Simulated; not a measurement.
Program: an electronic-structure code.

The input (input.yaml):

```yaml
crystal:
  periodic: [false, false, false]
  atoms:
    - { symbol: C, position_ang: [-1.644939, 1.414448, -0.244871] }
    - { symbol: S, position_ang: [-0.539843, 1.44205, 1.21991] }
    - { symbol: Ge, position_ang: [0.232685, -0.672912, 1.172072] }
    - { symbol: Si, position_ang: [1.677149, -0.970818, -0.724259] }
    - { symbol: H, position_ang: [-1.090718, 1.199883, -1.18029] }
    - { symbol: H, position_ang: [-2.081975, 2.428375, -0.321952] }
    - { symbol: H, position_ang: [-2.468182, 0.682675, -0.122946] }
    - { symbol: H, position_ang: [-0.975503, -1.658851, 1.14307] }
    - { symbol: H, position_ang: [1.006361, -0.844079, 2.507021] }
    - { symbol: H, position_ang: [2.871815, -0.067738, -0.588559] }
    - { symbol: H, position_ang: [0.940536, -0.611523, -1.987489] }
    - { symbol: H, position_ang: [2.149513, -2.396811, -0.837608] }
basis:
  gaussian: { orbitals: def2-SVP }
hamiltonian:
  xc: pbe
neb:
  order_check: false
  images: 7
  f_tol: 0.03
  max_iterations: 8
  max_displacement: 0.02
  optimiser: lbfgs
  final_atoms:
    - { symbol: C, position: [-1.58908559, 1.16338131, -0.26365652] }
    - { symbol: S, position: [-0.51032874, 0.85660658, 1.18206358] }
    - { symbol: Ge, position: [-0.00180705, -1.61445826, 0.93580488] }
    - { symbol: Si, position: [1.68331827, -0.9673027, -0.76525023] }
    - { symbol: H, position: [-0.91731303, 1.18395374, -1.14241628] }
    - { symbol: H, position: [-2.0895181, 2.14356932, -0.15560858] }
    - { symbol: H, position: [-2.32357045, 0.34526721, -0.38484239] }
    - { symbol: H, position: [-1.50923259, 0.78795546, 2.11384704] }
    - { symbol: H, position: [1.1047634, -1.34943671, 2.08045686] }
    - { symbol: H, position: [2.59797097, 0.19685441, -0.44572838] }
    - { symbol: H, position: [1.05974776, -0.63611001, -2.10729186] }
    - { symbol: H, position: [2.57195416, -2.16558134, -1.01327913] }
  initial_path: idpp
```

Command:

```bash
$ dft run input.yaml --threads 2 --pin off --max-ram 3072MiB --backend cpu --events-out ev --progress --plain --runs-dir out
```

Task: What does the program answer?

Result: The program refused the input.

```
Error: 12 input errors — fix all and re-run
  1. invalid value for `neb.final_atoms`: atom 0 takes position alone, and under basis.gaussian position_ang alone
  2. invalid value for `neb.final_atoms`: atom 1 takes position alone, and under basis.gaussian position_ang alone
  3. invalid value for `neb.final_atoms`: atom 2 takes position alone, and under basis.gaussian position_ang alone
  4. invalid value for `neb.final_atoms`: atom 3 takes position alone, and under basis.gaussian position_ang alone
  5. invalid value for `neb.final_atoms`: atom 4 takes position alone, and under basis.gaussian position_ang alone
  6. invalid value for `neb.final_atoms`: atom 5 takes position alone, and under basis.gaussian position_ang alone
  7. invalid value for `neb.final_atoms`: atom 6 takes position alone, and under basis.gaussian position_ang alone
  8. invalid value for `neb.final_atoms`: atom 7 takes position alone, and under basis.gaussian position_ang alone
  9. invalid value for `neb.final_atoms`: atom 8 takes position alone, and under basis.gaussian position_ang alone
 10. invalid value for `neb.final_atoms`: atom 9 takes position alone, and under basis.gaussian position_ang alone
 11. invalid value for `neb.final_atoms`: atom 10 takes position alone, and under basis.gaussian position_ang alone
 12. invalid value for `neb.final_atoms`: atom 11 takes position alone, and under basis.gaussian position_ang alone
```

The PBE/def2-SVP path search behind this (12 atoms in its input) lasted 0.02 s of wall time on 2 threads of Intel Xeon 6975P-C (Granite Rapids). The host was shared, and the program was a development build.
